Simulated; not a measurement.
Dy III, 64 electrons, occupied as [Xe] 4f10. All-electron calculation, Dirac Kohn-Sham, LDA (Slater exchange, Perdew-Wang correlation), spin-unpolarised, spherical densities, point nucleus; open shells are shared between the two j in proportion to 2j + 1. Program: a radial shooting solver on a logarithmic mesh with Libxc functionals.

Radial electron density D(r) = 4 pi r^2 rho(r):

| r (bohr) | D(r) (e/bohr) |
|---|---|
| 0.001034 | 5.026 |
| 0.001204 | 6.414 |
| 0.001402 | 8.156 |
| 0.001632 | 10.33 |
| 0.0019 | 13.01 |
| 0.002194 | 16.10 |
| 0.002554 | 20.04 |
| 0.002973 | 24.75 |
| 0.003461 | 30.28 |
| 0.00403 | 36.67 |
| 0.004691 | 43.87 |
| 0.005461 | 51.74 |
| 0.006358 | 60.04 |
| 0.007401 | 68.38 |
| 0.008616 | 76.24 |
| 0.01003 | 82.97 |
| 0.01168 | 87.91 |
| 0.01349 | 90.44 |
| 0.0157 | 90.59 |
| 0.01828 | 88.42 |
| 0.02128 | 84.83 |
| 0.02477 | 81.42 |
| 0.02884 | 80.16 |
| 0.03357 | 82.78 |
| 0.03908 | 89.90 |
| 0.0455 | 100.3 |
| 0.05297 | 110.7 |
| 0.06166 | 116.8 |
| 0.07178 | 115.6 |
| 0.08357 | 107.3 |
| 0.09651 | 96.81 |
| 0.1124 | 89.51 |
| 0.1308 | 90.66 |
| 0.1523 | 98.42 |
| 0.1773 | 104.4 |
| 0.2064 | 99.56 |
| 0.2402 | 82.32 |
| 0.2797 | 61.12 |
| 0.3256 | 47.74 |
| 0.3791 | 46.88 |
| 0.4413 | 52.51 |
| 0.5137 | 54.49 |
| 0.598 | 48.11 |
| 0.6907 | 37.11 |
| 0.8041 | 25.90 |
| 0.9361 | 18.41 |
| 1.09 | 14.27 |
| 1.269 | 11.54 |
| 1.477 | 8.837 |
| 1.719 | 6.019 |
| 2.002 | 3.538 |
| 2.33 | 1.766 |
| 2.713 | 0.7403 |
| 3.158 | 0.2581 |
| 3.676 | 0.07470 |
| 4.246 | 0.01960 |
| 4.943 | 0.004087 |
| 5.754 | 0.0007300 |
| 6.699 | 0.0001078 |

D(r) has 4 maxima, at r = 0.0147, 0.0652, 0.182, 0.494 bohr, and minima at 0.0284, 0.119, 0.353 bohr, inside which lie 2.02, 11.17, 29.44 electrons.

Timing: the calculation behind this needed 0.22 s (wall time) on one thread (processor not recorded).
